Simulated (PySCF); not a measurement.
CH2Cl, charge +1, singlet, at a GFN2-xTB geometry (a state made from the parent by changing its charge); PBE/6-31G, TDA (PySCF).

Here is a job for PySCF.
```python
from pyscf import gto, scf, dft, tdscf

mol = gto.M(
    atom='''
C    -1.02229646    0.02706905   -0.03986814
Cl    0.54824871   -0.01451690    0.02138094
H    -1.56824625    0.97912151   -0.06648374
H    -1.61820314   -0.89474857   -0.05778336
''',
    basis='6-31g',
    charge=1,
    verbose=4,
)

mf = dft.RKS(mol)
mf.xc = 'pbe'
mf.kernel()
td = mf.TDA()
td.nstates = 5
td.kernel()
td.analyze()
```

### Question
Write the output that PySCF gives for this input, abridged.

### Answer

```
PySCF version 2.14.0

[INPUT] verbose = 4
[INPUT] num. atoms = 4
[INPUT] num. electrons = 24
[INPUT] charge = 1
[INPUT] spin (= nelec alpha-beta = 2S) = 0
[INPUT] symmetry False subgroup None
[INPUT] Mole.unit = angstrom
[INPUT] Symbol           X                Y                Z      unit          X                Y                Z       unit  Magmom
[...]
nuclear repulsion = 48.085907908534
number of shells = 16
number of NR pGTOs = 76
number of NR cGTOs = 26
basis = 6-31g
ecp = {}

******** <class 'pyscf.dft.rks.RKS'> ********
method = RKS
initial guess = minao
damping factor = 0
level_shift factor = 0
DIIS = <class 'pyscf.scf.diis.CDIIS'>
diis_start_cycle = 1
diis_space = 8
diis_damp = 0
SCF conv_tol = 1e-09
SCF conv_tol_grad = None
SCF max_cycles = 50
direct_scf = True
direct_scf_tol = 1e-13
XC library pyscf.dft.libxc version 7.1.2
    S. Lehtola, C. Steigemann, M. J. T. Oliveira, and M. A. L. Marques,  SoftwareX 7, 1–5 (2018)
XC functionals = pbe
    J. P. Perdew, K. Burke, and M. Ernzerhof,  Phys. Rev. Lett. 77, 3865 (1996)
    J. P. Perdew, K. Burke, and M. Ernzerhof,  Phys. Rev. Lett. 78, 1396 (1997)
    J. P. Perdew, K. Burke, and M. Ernzerhof,  Phys. Rev. Lett. 77, 3865 (1996)
    J. P. Perdew, K. Burke, and M. Ernzerhof,  Phys. Rev. Lett. 78, 1396 (1997)
radial grids:
    Treutler-Ahlrichs [JCP 102, 346 (1995); DOI:10.1063/1.469408] (M4) radial grids

becke partition: Becke, JCP 88, 2547 (1988); DOI:10.1063/1.454033
pruning grids: <function nwchem_prune>
grids dens level: 3
symmetrized grids: False
atomic radii adjust function: <function treutler_atomic_radii_adjust>
small_rho_cutoff = 0
Set gradient conv threshold to 3.16228e-05
Initial guess from minao.
tot grids = 52616
init E= -499.353386575487
[...]
cycle= 1 E= -498.792317348831  delta_E= 0.561  |g|= 0.245  |ddm|= 2.01
[...]
cycle= 2 E= -498.702945255514  delta_E= 0.0894  |g|= 0.631  |ddm|= 0.904
[...]
cycle= 3 E= -498.810343881081  delta_E= -0.107  |g|= 0.102  |ddm|= 0.636
[...]
cycle= 4 E= -498.813533723993  delta_E= -0.00319  |g|= 0.0273  |ddm|= 0.168
[...]
cycle= 5 E= -498.813792274141  delta_E= -0.000259  |g|= 0.00116  |ddm|= 0.0408
[...]
cycle= 6 E= -498.813792708755  delta_E= -4.35e-07  |g|= 7.45e-05  |ddm|= 0.0023
[...]
cycle= 7 E= -498.813792710901  delta_E= -2.15e-09  |g|= 1.8e-05  |ddm|= 0.000132
[...]
cycle= 8 E= -498.813792711019  delta_E= -1.18e-10  |g|= 8.59e-07  |ddm|= 2.22e-05
[...]
Extra cycle  E= -498.813792711017  delta_E= 2.16e-12  |g|= 2.59e-06  |ddm|= 3.81e-06
converged SCF energy = -498.813792711017

******** <class 'pyscf.tdscf.rks.TDA'> for <class 'pyscf.dft.rks.RKS'> ********
nstates = 5 singlet
deg_eia_thresh = 1.000e-03
wfnsym = None
conv_tol = 1e-05
eigh lindep = 1e-12
eigh level_shift = 0
eigh max_cycle = 100

Excitation energies (eV)
[3.27270417 7.90163842 7.95010271 8.57721236 9.88836403]

** Singlet excitation energies and oscillator strengths **
Excited State   1:      3.27270 eV    378.84 nm  f=0.0000
      12 -> 13        0.70705
Excited State   2:      7.90164 eV    156.91 nm  f=0.0022
      10 -> 13       -0.70583
Excited State   3:      7.95010 eV    155.95 nm  f=0.0000
       9 -> 13        0.70697
Excited State   4:      8.57721 eV    144.55 nm  f=0.2658
      10 -> 14       -0.19188
      11 -> 13       -0.65946
Excited State   5:      9.88836 eV    125.38 nm  f=0.0017
      12 -> 14        0.70516

** Transition electric dipole moments (AU) **
state          X           Y           Z        Dip. S.      Osc.
  1         0.0000     -0.0000      0.0000      0.0000      0.0000
  2        -0.0042      0.0006      0.1075      0.0116      0.0022
  3         0.0000      0.0000     -0.0000      0.0000      0.0000
  4         1.1235     -0.0297      0.0438      1.2651      0.2658
  5         0.0022      0.0835     -0.0004      0.0070      0.0017

** Transition velocity dipole moments (imaginary part, AU) **
state          X           Y           Z        Dip. S.      Osc.
  1        -0.0000      0.0000      0.0000      0.0000      0.0000
  2        -0.0006      0.0001      0.0166      0.0003      0.0006
  3         0.0000      0.0000     -0.0000      0.0000      0.0000
  4        -0.0349      0.0009     -0.0014      0.0012      0.0026
  5         0.0012      0.0452     -0.0002      0.0020      0.0038

** Transition magnetic dipole moments (imaginary part, AU) **
state          X           Y           Z
  1         1.1097     -0.0294      0.0433
  2         0.0440      1.6527     -0.0077
  3        -0.7628      0.0202     -0.0297
  4        -0.0000      0.0000     -0.0000
  5        -0.0204      0.0030      0.5249
```
